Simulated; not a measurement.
Reaction (formal exchange of groups at the Si–O bond): `CO[SiH](Cl)C#N` + `F[SiH3]` → `N#C[SiH](Cl)[SiH2]F` + CH₃OH

Gas-phase electronic energies from the program, PBE0-D4/def2-TZVP geometries. CCSD(T)/CBS adds triple-zeta CCSD(T) − MP2 to the extrapolated MP2 energy (def2 sets, frozen cores). This one scheme is used for every species. Functionals use def2-TZVPP. B3LYP here is the variant with VWN-RPA as its local correlation; programs differ in this. HSE06 is defined as in plane-wave codes. Each species was taken in one conformer, which may not be the lowest.

| level | ΔE (kcal/mol) | difference from CCSD(T)/CBS |
| --- | --- | --- |
| PBE-D4 | 23.9 | -6.2 |
| revPBE-D4 | 24.1 | -6.0 |
| r2SCAN-D4 | 28.9 | -1.2 |
| PBE0-D4 | 25.7 | -4.4 |
| r2SCANh-D4 | 29.1 | -1.0 |
| r2SCAN0-D4 | 29.5 | -0.6 |
| HSE06-D4 | 25.6 | -4.5 |
| ωB97X-V | 29.5 | -0.6 |
| PBE | 23.8 | -6.3 |
| B3LYP | 29.3 | -0.8 |
| r2SCANh | 29.1 | -1.0 |
| CAM-B3LYP | 31.3 | 1.2 |
| RPA@PBE/def2-TZVPP | 30.6 | 0.5 |
| CCSD/def2-SVP | 30.5 | 0.4 |
| HF/def2-QZVPP | 34.9 | 4.8 |
| SCS-MP2/def2-QZVPP | 32.7 | 2.6 |
| CCSD(T)/CBS | 30.1 | 0 |

Task: What do rigid-rotor, harmonic-oscillator terms from PBE0-D4/def2-TZVP frequencies (298.15 K, 1 bar) make of the CCSD(T)/CBS value? (An estimate is asked.)

Result: The calculation gave: ΔZPE = +0.9 kcal/mol, ΔH = +31.4 kcal/mol, ΔS = 17 J/(mol·K), ΔG = +30.1 kcal/mol. Modes under 50 cm⁻¹ make the entropy rough.

Largest T1 diagnostic among the species: 0.012.

From BLYP to BHLYP (50 % exact exchange), in def2-TZVPP and without D4, ΔE moves by +4.1 kcal/mol. Leaving LDA and LC-ωPBE aside and taking each functional with its dispersion term where it has one, the values, not all of them listed here, spread over 7.6 kcal/mol, from PBE-D4 to BHLYP-D4. LDA lies +2.2 kcal/mol from PBE without D4. In def2-TZVPP, CCSD(T) changes the Hartree–Fock value by −3.9 kcal/mol (the triples alone add −0.4 kcal/mol) and MP2 changes it by −2.0 kcal/mol.

CCSD(T)/CBS has its own doubt, a few kJ/mol and more with outer-core shells, so smaller differences from it don't rank the levels.

Wall times of runs on species here (5 to 10 atoms): HSE06-D4/def2-TZVPP single point, 0.7 s on 2 threads; PBE0-D4/def2-TZVPP single point (4 runs), 0.55 to 4.2 s each on 2 to 4 threads; CCSD(T)/def2-SVP single point (4 runs), 0.25 to 9 s each on 2 to 4 threads; r2SCAN0-D4/def2-TZVPP single point (4 runs), 1.2 to 7 s each on 2 to 4 threads; MP2/def2-QZVPP single point (2 runs), 25 to 35 s each on 4 threads; CCSD(T)/def2-TZVPP single point (4 runs), 1.4 s to 4.1 min each on 2 to 4 threads. The processor was Arm Neoverse V1 (where recorded). Some hosts were shared, so the times are rough. The program was a development build.
